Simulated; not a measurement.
A nudged elastic band was laid between two geometries of Cl3HOTi + H2 (8 atoms, charge 0, multiplicity 1).

Level of theory: RKS PBE0-D4/def2-SVP.

```
movable images  : 5
climbing image  : yes
spring          : 5.0 eV/Å²
optimiser       : quadratic models (default)
start path      : through a guess of the saddle point
force threshold : 0.05 eV/Å
iteration limit : 60
end points      : relaxed
```

Image 0:

```xyz
8
Properties=species:S:1:pos:R:3
Ti -0.223 0.276 -0.041
Cl -0.280 0.408 2.131
Cl 1.825 0.368 -0.770
O -1.127 1.593 -0.702
H -1.985 1.828 -1.071
Cl -1.181 -1.566 -0.677
H 1.747 -2.593 1.196
H 1.499 -2.263 1.836
```

Image 6:

```xyz
8
Properties=species:S:1:pos:R:3
Ti 0.063 -0.613 -0.808
Cl 0.254 0.751 2.812
Cl 2.008 0.229 -1.272
O -1.033 0.493 -0.060
H -0.985 1.076 0.716
Cl -0.858 -1.979 -2.232
H 0.416 -1.529 0.554
H 0.410 -0.377 2.191
```

Which bonds break or form, and what moves?

Bonds broken: Ti1–Cl2, H7–H8. Bonds formed: Ti1–H7, Cl2–H8. Cl3HOTi + H2 becomes Cl2H2OTi + ClH.

What energy profile does the band end with?

It converged. The highest image is number 5 of 0 to 6, 1.61 eV above the first end and 0.10 eV above the last; the last end lies 1.51 eV above the first. A vibrational analysis at the climbing image gives one clearly imaginary mode, 85i cm⁻¹: a first-order saddle point. The orbitals stay closed-shell, which can raise the energy where a bond breaks towards radicals; this wasn't checked here.

```tsv
image	path coordinate (Å)	energy (eV)	Ti1–Cl2 (Å)	H7–H8 (Å)	Ti1–H7 (Å)
0	0.00	0.00	2.18	0.76	3.69
1	1.33	0.00	2.17	0.76	3.83
2	2.65	0.01	2.17	0.76	4.07
3	3.98	0.15	2.18	0.76	3.26
4	5.30	0.57	2.27	0.78	2.19
5	6.62	1.61	2.92	1.34	1.72
6	8.11	1.51	3.87	2.00	1.68
```

What is the geometry of the highest image?


```xyz
8
Properties=species:S:1:pos:R:3:forces:R:3
Ti 0.086 -0.479 -0.385 -0.01 0.00 -0.01
Cl 0.774 0.449 2.297 0.00 0.00 0.00
Cl 2.017 0.350 -0.965 0.00 0.00 0.00
O -1.247 0.616 -0.160 0.05 -0.01 0.01
H -1.308 1.476 0.274 -0.03 0.02 0.00
Cl -0.507 -1.931 -1.877 0.00 0.00 0.00
H 0.060 -1.651 0.879 0.00 -0.01 0.00
H 0.400 -0.778 1.840 0.00 0.00 0.00
```

What are the harmonic wavenumbers there?

85i, 89, 96, 127, 144, 177, 272, 334, 415, 448, 495, 623, 757, 862, 1023, 1547, 2105, 3895 cm⁻¹.

The band took 28 iterations and of the order of 22 core-minutes.

Time of the run: 6 min on 4 threads of Arm Neoverse V1, on a shared host, peak memory 0.32 GiB.
